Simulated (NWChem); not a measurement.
```tsv
	SMILES	formula	geometry optimised at
A	[NH2][Al]([NH2])[NH2]	AlN3H6	PBE0/def2-SVP
B	[O](C)[AlH][F]	CH4AlFO	PBE0/def2-SVP
C	CB(P)P	CH7BP2	B3LYP/6-31G* (spherical d)
D	O=C=NBF	CHBFNO	PBE-D3(BJ)/def2-SVP
```

Rank by lowest singlet excitation energy, lowest first, as NWChem gives it at CAM-B3LYP/6-31+G*, TDA. Flexible species stand in one conformer each, which need not be the lowest.

C (4.76 eV), A (5.43 eV), D (5.90 eV), B (6.89 eV)
